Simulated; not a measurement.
The numbers below are computed, except where a source is named.
Species: No+. Configuration: [Rn] 5f13.5 7s1.5 (fractional occupations, a model configuration).

Level of theory: Dirac Kohn-Sham, PBEsol, spin-unpolarised, spherical densities, point nucleus; open shells fill j = l - 1/2 first (a radial shooting solver on a logarithmic mesh with Libxc functionals).

Energy parts (hartree):
total: -36803.1849
kinetic: 48517.7173
electron-nucleus: -98226.9990
Hartree: 13481.3019
exchange-correlation: -575.2050

Orbitals (lengths in bohr, moments of r in powers of bohr; r(max) is where P^2 peaks):
orbital,occ.,eigenvalue (hartree),<r>,r(max)
1s1/2,2,-5511.034,0.01158,0.006597
2s1/2,2,-1072.270,0.04771,0.04102
2p1/2,2,-1036.500,0.03803,0.02829
2p3/2,4,-797.7585,0.04975,0.03865
3s1/2,2,-279.3194,0.1251,0.1167
3p1/2,2,-263.2220,0.1168,0.1074
3p3/2,4,-206.7304,0.1378,0.1277
3d3/2,4,-182.6349,0.1180,0.09730
3d5/2,6,-171.9816,0.1240,0.1025
4s1/2,2,-75.38701,0.2696,0.2587
4p1/2,2,-67.95532,0.2665,0.2540
4p3/2,4,-52.47935,0.3061,0.2921
4d3/2,4,-41.11548,0.2992,0.2785
4d5/2,6,-38.40864,0.3104,0.2889
4f5/2,6,-23.42819,0.2921,0.2400
4f7/2,8,-22.66728,0.2974,0.2444
5s1/2,2,-17.69858,0.5452,0.5240
5p1/2,2,-14.60801,0.5608,0.5340
5p3/2,4,-10.52198,0.6437,0.6094
5d3/2,4,-6.09524,0.7003,0.6421
5d5/2,6,-5.49720,0.7284,0.6655
6s1/2,2,-2.70082,1.201,1.095
6p1/2,2,-1.77521,1.337,1.184
6p3/2,4,-1.14979,1.625,1.409
5f5/2,6,-0.62382,1.018,0.7763
5f7/2,7.5,-0.53593,1.057,0.7934
7s1/2,1.5,-0.38982,3.296,2.868

The highest occupied level is 7s1/2 at -10.607 eV. The density falls to 0.001 e/bohr^3 at r = 4.47 bohr.

Run time: the run behind this needed 0.23 s on one thread (processor not recorded).
